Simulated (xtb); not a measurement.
H3AlCl2N (SMILES [NH3]->[Al+]([Cl])[Cl]), charge +1, singlet, at a GFN2-xTB geometry (such geometries of metal compounds can be far from the true shape).

Input for xtb:
```
$ xtb coord --gfn 1 --chrg 1 --json

# file coord
$coord
     -0.0004392101       0.1426221849       0.0456378119  al
      2.5914159411       1.7502087976      -2.1612937338  cl
     -2.6466565664       0.3964450579       2.7104035292  cl
      0.0906581746      -3.6218171730      -0.9292272794  n
     -0.8921702603      -3.9459785058      -2.5686408674  h
     -0.6870224993      -4.7881456113       0.4065657129  h
      1.8893862952      -4.2603596556      -1.2614922681  h
$end
```

Task: What does this run give for the HOMO-LUMO gap, partial charges in atom order?

Result: 
```yaml
HOMO-LUMO gap: 5.08 eV
partial_charges_in_atom_order: Al1 0.50, Cl2 0.07, Cl3 0.07, N4 -0.43, H5 0.27, H6 0.26, H7 0.26
```
